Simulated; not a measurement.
Mc, configuration [Rn] 5f14 6d10 7s1.75 7p3.25 (fractional occupations, a model configuration). All-electron calculation, scalar-relativistic Kohn-Sham, PBE, spin-polarised, spherical densities, finite nucleus; open shells are filled with parallel spins first (spin-orbit coupling, left out, can overturn this in heavy ions); Fermi nuclear charge, rms radius 6.1 fm (estimated from 0.836 A^(1/3) + 0.57 fm). Program: a radial shooting solver on a logarithmic mesh with Libxc functionals.

Unscreened Slater integrals over Kohn-Sham orbitals (eV). They are taken over the spin-up orbitals.

F0(7p,7p): 7.6998
F2(7p,7p): 4.1423
F0(7p,7s): 9.0264
G1(7p,7s): 4.2279
F0(7p,6d): 9.5236
F2(7p,6d): 3.1125
G1(7p,6d): 1.3428
G3(7p,6d): 1.0713
F0(7s,7s): 11.893
F0(7s,6d): 13.465
G2(7s,6d): 4.5170
F0(6d,6d): 16.657
F2(6d,6d): 8.9081
F4(6d,6d): 6.0105

Derived for the open shells (J is the average intra-shell exchange parameter used in DFT+U). 7p: J = F2/5 = 0.8285 eV.

The calculation behind this took 0.38 s (wall time) on one thread (processor not recorded).
